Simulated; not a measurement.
Isoelectronic series with 3 electrons, each ion in its NIST ground configuration. Calculated with a radial shooting solver on a logarithmic mesh with Libxc functionals: Dirac Kohn-Sham, PBEsol, spin-unpolarised, spherical densities, finite nucleus; Fermi nuclear charge, rms radius of each element as measured or else 0.836 A^(1/3) + 0.57 fm. Total energies (hartree) and orbital eigenvalues (eV):

| ion | configuration | E (hartree) | 2s1/2 | 1s1/2 |
|---|---|---|---|---|
| Hf69+ | [He] 2s1 | -6227.2944 | -18377.02 | -73838.16 |
| Re72+ | [He] 2s1 | -6812.5773 | -20168.91 | -80812.30 |
| Pt75+ | [He] 2s1 | -7432.4192 | -22074.35 | -88196.27 |
| Tl78+ | [He] 2s1 | -8088.6963 | -24100.35 | -96011.68 |
| Po81+ | [He] 2s1 | -8783.4142 | -26254.61 | -104281.5 |
| Fr84+ | [He] 2s1 | -9518.8425 | -28545.92 | -113031.7 |
| Th87+ | [He] 2s1 | -10297.8141 | -30984.81 | -122294.9 |
| Np90+ | [He] 2s1 | -11123.8302 | -33584.05 | -132111.6 |
| Cm93+ | [He] 2s1 | -11999.4925 | -36355.20 | -142510.6 |
| Es96+ | [He] 2s1 | -12929.4256 | -39315.28 | -153545.3 |
| No99+ | [He] 2s1 | -13917.9925 | -42481.90 | -165265.1 |

Timing: 11 timed runs behind this took 0.02 s of wall time each, on one thread (processor not recorded).
